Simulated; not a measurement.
Reaction (ligand exchange at a B–N bond): `CBNC=[Se]` + `O=CO` → `CBOC=O` + `NC=[Se]`

Isolated molecules relaxed with PBE0-D4/def2-TZVP; ΔE leaves out vibrations. CCSD(T)/CBS adds triple-zeta CCSD(T) − MP2 to the extrapolated MP2 energy (def2 sets, frozen cores). This one scheme is used for every species. DFT in def2-TZVPP. For Se outer-core shells are correlated without core-valence functions, which leaves a few kJ/mol of doubt a bond. Scalar relativity is left out up to krypton. One conformer a species, not always the lowest.

`CBNC=[Se]`:

Cartesian coordinates in Å:
```
C -0.344 -0.878 -1.262
B 0.116 -0.914 0.225
N 0.311 0.240 1.044
C 0.143 1.540 0.706
Se 0.403 2.922 1.778
H -0.503 0.104 -1.709
H -1.275 -1.448 -1.359
H 0.383 -1.418 -1.877
H 0.334 -1.956 0.772
H 0.611 0.118 2.004
H -0.179 1.691 -0.321
```

`O=CO`:

```xyz
5

O     1.300   -0.289    0.096
C     0.277    0.280   -0.138
O    -0.943   -0.196    0.119
H     0.198    1.275   -0.599
H    -0.832   -1.070    0.523
```

`CBOC=O`:

Z-matrix (Å, degrees):
```
C
B 1 1.551
H 1 1.095 2 110.3
H 1 1.097 2 109.1 3 -114.8
H 1 1.091 2 114.2 3 123.4
O 2 1.382 1 118.3 3 -123.7
H 2 1.195 1 123.5 3 54.3
C 6 1.354 2 122.8 1 -170.0
O 8 1.188 6 125.5 2 27.1
H 8 1.100 6 109.8 2 -154.9
```

`NC=[Se]`:

```xyz
6

N    -0.078   -0.641   -0.370
C     0.191    0.463    0.319
Se   -0.930    1.814    0.607
H     0.606   -1.367   -0.494
H    -0.992   -0.756   -0.780
H     1.204    0.487    0.718
```

```
             level  ΔE (kcal/mol)  difference from CCSD(T)/CBS
            PBE-D4            2.8                          0.6
         revPBE-D4            3.3                          1.1
           BLYP-D4            1.9                         -0.3
        r2SCANh-D4            1.4                         -0.8
            B2PLYP            1.3                         -0.9
              PBE0            1.8                         -0.4
           r2SCAN0            1.1                         -1.1
             BHLYP           -0.1                         -2.3
         CAM-B3LYP            0.1                         -2.1
           LC-ωPBE            0.6                         -1.6
  CCSD(T)/def2-SVP            2.3                          0.1
SCS-MP2/def2-TZVPP            2.0                         -0.2
     HF/def2-QZVPP           -2.0                         -4.2
SCS-MP2/def2-QZVPP            1.8                         -0.4
      HF/CBS(def2)           -2.0                         -4.2
     MP2/CBS(def2)            2.6                          0.4
       CCSD(T)/CBS            2.2                            0
```

Largest T1 diagnostic among the species: 0.017.

From BLYP to BHLYP (50 % exact exchange), in def2-TZVPP and without D4, ΔE moves by −0.9 kcal/mol. The D4 term adds +0.9 kcal/mol with B3LYP and +0.5 kcal/mol with PBE0; it sums over pairs of atoms, weighted by their polarisabilities, and B3LYP, whose exchange is more repulsive, gets the larger term. In def2-TZVPP, CCSD(T) changes the Hartree–Fock value by +4.2 kcal/mol (the triples alone add +0.7 kcal/mol) and MP2 changes it by +4.6 kcal/mol.

B3LYP here is the variant with VWN-RPA as its local correlation; programs differ in this.

CCSD(T)/CBS has its own doubt, a few kJ/mol and more with outer-core shells, so smaller differences from it don't rank the levels.

Wall-clock times of runs on species here (5 to 11 atoms): revPBE-D4/def2-TZVPP single point (4 runs), 1.1 to 6.5 s each on 2 to 4 threads; PBE-D4/def2-TZVPP single point (4 runs), 1.4 to 2.6 s each on 2 to 4 threads; PBE0-D4/def2-TZVPP single point (4 runs), 1.6 to 3 s each on 2 to 4 threads; MP2/def2-QZVPP single point (3 runs), 12 to 31 s each on 2 to 4 threads; CCSD(T)/def2-TZVPP single point (4 runs), 11 s to 3.7 min each on 2 to 4 threads; CCSD(T)/def2-QZVPP single point, 8 min on 2 threads. They ran on various AMD EPYC, Arm Neoverse and Intel Xeon processors (where recorded). Some hosts were shared, and the program was a development build.
